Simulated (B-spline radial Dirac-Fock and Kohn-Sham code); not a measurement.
Compton profile of Am¹⁵⁺

System: the Am¹⁵⁺ ion, [Xe] 4f14 5d10 6s2.

Level of theory: the impulse approximation on Dirac-Fock densities; a B-spline atomic structure program. pz is in atomic units of momentum; subshell profiles are per electron, for a selection of subshells; open shells are spread over both j values by their weights.

| pz | J total | J 2p1/2 | J 4d5/2 | J 5d5/2 | J 6s1/2 |
| --- | --- | --- | --- | --- | --- |
| 0 | 5.932 | 0.0121 | 0.0574 | 0.128 | 0.384 |
| 0.14 | 5.917 | 0.0121 | 0.0574 | 0.128 | 0.378 |
| 0.18 | 5.906 | 0.0121 | 0.0574 | 0.128 | 0.373 |
| 0.25 | 5.883 | 0.0121 | 0.0574 | 0.128 | 0.364 |
| 0.34 | 5.843 | 0.0121 | 0.0574 | 0.128 | 0.347 |
| 0.47 | 5.768 | 0.0121 | 0.0574 | 0.128 | 0.316 |
| 0.63 | 5.654 | 0.0121 | 0.0574 | 0.128 | 0.271 |
| 0.86 | 5.469 | 0.0121 | 0.0574 | 0.128 | 0.203 |
| 1.2 | 5.194 | 0.0121 | 0.0574 | 0.128 | 0.118 |
| 1.6 | 4.907 | 0.0121 | 0.0574 | 0.125 | 0.0658 |
| 2.2 | 4.479 | 0.0121 | 0.0573 | 0.114 | 0.0532 |
| 2.9 | 3.860 | 0.0121 | 0.0568 | 0.0883 | 0.0447 |
| 4 | 2.922 | 0.0121 | 0.0545 | 0.0418 | 0.0147 |
| 5.4 | 2.253 | 0.0121 | 0.0474 | 0.0115 | 0.00780 |
| 7.4 | 1.707 | 0.0121 | 0.0313 | 0.00640 | 0.00439 |
| 10 | 1.135 | 0.0120 | 0.0129 | 0.00450 | 0.00106 |
| 14 | 0.6375 | 0.0117 | 0.00306 | 0.000967 | 0.000782 |
| 19 | 0.3595 | 0.0108 | 0.00235 | 0.000461 | 0.000180 |
| 25 | 0.2017 | 0.00937 | 0.00173 | 0.000378 | 9.09e-05 |
| 34 | 0.09743 | 0.00676 | 0.000623 | 0.000144 | 5.66e-05 |

J(0) = 5.932. The 5d5/2 subshell gives the largest part, 13 %.

Mean momentum ⟨p⟩ by subshell (a.u.): 1s1/2 119, 2s1/2 42.1, 2p1/2 54.4, 2p3/2 42.9, 3s1/2 20.7, 3p1/2 24.7, 3p3/2 21.2, 3d3/2 25.5, 3d5/2 24.5, 4s1/2 11.1, 4p1/2 12.5, 4p3/2 11.1, 4d3/2 12.5, 4d5/2 12.1, 4f5/2 13.3, 4f7/2 13.1, 5s1/2 5.74, 5p1/2 6.19, 5p3/2 5.58, 5d3/2 5.86, 5d5/2 5.68, 6s1/2 3.26.

Values without a named source are computed, but for edge energies of neutral atoms, which are taken from tables.
